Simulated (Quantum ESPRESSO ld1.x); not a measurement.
The run below uses ld1.x (Quantum ESPRESSO 7.5).

```
 &input
    atom='Fm',
    iswitch=1,
    rel=1,
    lsd=1,
    dft='SLA-VWN',
    config='[Hg] 5f6 6p2 7d1',
    prefix='ld1',
    max_out_wfc=37,
    file_charge='ld1.rho',
 /
```

Output (excerpt):

```
     Program LD1 v.7.5 starts

     --------------------------- All-electron run ----------------------------

     scalar relativistic calculation

     atomic number is100.00
     dft =SLA-VWN   lsd =1 sic =0 latt =0  beta=0.20 tr2=1.0E-14
     Exchange-correlation= SLA-VWN
                           (   1   2   0   0   0   0   0)
     mesh =2153 r(mesh) = 100.56757 a.u. xmin = -8.00 dx = 0.00800
     1 Ry =  13.60569312 eV, c = 137.03599908

     n l     nl                  e(Ry)          e(Ha)          e(eV)
     1 0     1S 1( 1.00)    -10517.4236     -5258.7118   -143096.8379
     2 0     2S 1( 1.00)     -2044.5406     -1022.2703    -27817.3916
     2 1     2P 1( 3.00)     -1642.4511      -821.2255    -22346.6853
     3 0     3S 1( 1.00)      -540.8469      -270.4234     -7358.5966
     3 1     3P 1( 3.00)      -431.5068      -215.7534     -5870.9496
     4 0     4S 1( 1.00)      -155.2367       -77.6184     -2112.1034
     4 1     4P 1( 3.00)      -119.6763       -59.8381     -1628.2786
     3 2     3D 1( 5.00)      -349.5016      -174.7508     -4755.2115
     5 0     5S 1( 1.00)       -47.2043       -23.6022      -642.2473
     5 1     5P 1( 3.00)       -35.6694       -17.8347      -485.3072
     4 2     4D 1( 5.00)       -88.4568       -44.2284     -1203.5165
     6 0     6S 1( 1.00)       -17.6865        -8.8432      -240.6370
     5 2     5D 1( 5.00)       -24.7665       -12.3832      -336.9648
     4 3     4F 1( 7.00)       -56.8981       -28.4491      -774.1386
     5 3     5F 1( 6.00)       -14.3956        -7.1978      -195.8624
     6 1     6P 1( 2.00)       -14.1314        -7.0657      -192.2681
     7 2     7D 1( 1.00)        -6.1872        -3.0936       -84.1812
     1 0     1S 2( 1.00)    -10517.4112     -5258.7056   -143096.6695
     2 0     2S 2( 1.00)     -2044.5258     -1022.2629    -27817.1899
     2 1     2P 2( 3.00)     -1642.4341      -821.2170    -22346.4543
     3 0     3S 2( 1.00)      -540.7516      -270.3758     -7357.3007
     3 1     3P 2( 3.00)      -431.4064      -215.7032     -5869.5832
     4 0     4S 2( 1.00)      -155.1605       -77.5802     -2111.0659
     4 1     4P 2( 3.00)      -119.6033       -59.8016     -1627.2856
     3 2     3D 2( 5.00)      -349.4176      -174.7088     -4754.0682
     5 0     5S 2( 1.00)       -46.9123       -23.4562      -638.2748
     5 1     5P 2( 3.00)       -35.3202       -17.6601      -480.5558
     4 2     4D 2( 5.00)       -88.3765       -44.1882     -1202.4231
     6 0     6S 2( 1.00)       -17.2320        -8.6160      -234.4526
     5 2     5D 2( 5.00)       -24.3713       -12.1857      -331.5889
     4 3     4F 2( 7.00)       -56.7931       -28.3965      -772.7093
     5 3     5F 2( 0.00)       -13.9582        -6.9791      -189.9108
     6 1     6P 2( 0.00)       -13.7115        -6.8557      -186.5541
     7 2     7D 2( 0.00)        -5.9819        -2.9909       -81.3879

     final scf error:  4.2E-15 reached in  26 iterations

     Etot =  -69359.047613 Ry,  -34679.523807 Ha, -943677.917128 eV
     Total magnetization:    9.00 Bohr mag.

     Ekin =   85233.439440 Ry,   42616.719720 Ha, 1159660.020835 eV
     Encl = -177684.483855 Ry,  -88842.241927 Ha,-2417520.560049 eV
     Eh   =   24144.614054 Ry,   12072.307027 Ha,  328504.209394 eV
     Exc  =   -1052.617252 Ry,    -526.308626 Ha,  -14321.587308 eV
```

Run on one thread of a shared host, so times are rough (Intel(R) Xeon(R) Processor @ 2.60GHz): 0.93 s of CPU time, 0.95 s wall, 26 iterations on 2153 mesh points.
